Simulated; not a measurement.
Consider the formal exchange of groups at a C–Si bond: `CO[SiH](Cl)C#N` + ethylene → `C=CC#N` + `CO[SiH2]Cl`.

Calculated with an electronic-structure code (gas phase, PBE0-D4/def2-TZVP geometries, no zero-point term in ΔE). CCSD(T)/CBS adds triple-zeta CCSD(T) − MP2 to the extrapolated MP2 energy (def2 sets, frozen cores). This one scheme is used for every species. One conformer a species, not always the lowest.

```csv
species,CCSD(T)/CBS(def2) energy (Eh)
`CO[SiH](Cl)C#N`,-957.32533
`C=C`,-78.48111
`C=CC#N`,-170.61843
`CO[SiH2]Cl`,-865.17164
```

(1) Work out ΔE.

Largest T1 diagnostic among the species: 0.014.

Results:

(1) ΔE = (-170.61843) + (-865.17164) − (-957.32533) − (-78.48111) = 0.01637 Eh = +43.0 kJ/mol.

The D4 term adds +3.7 kJ/mol with B3LYP and +2.2 kJ/mol with PBE0; it sums over pairs of atoms, weighted by their polarisabilities, and B3LYP, whose exchange is more repulsive, gets the larger term. Leaving LDA and LC-ωPBE aside and taking each functional with its dispersion term where it has one, the values, not all of them listed here, spread over 13.3 kJ/mol, from PBE-D4 to ωB97M-V. LDA lies −6.2 kJ/mol from PBE without D4.

B3LYP here is the variant with VWN-RPA as its local correlation; programs differ in this.

Wall-clock times of runs on species here (6 to 10 atoms): PBE0-D4/def2-TZVP relaxation (4 runs), 2.9 to 60 s each; PBE0-D4/def2-TZVP vibrational analysis (4 runs), 12 s to 3 min each. They ran on 2 to 4 threads of AMD EPYC 7R13 or Arm Neoverse V1 (where recorded). Some hosts were shared, so the times are rough. The program was a development build.
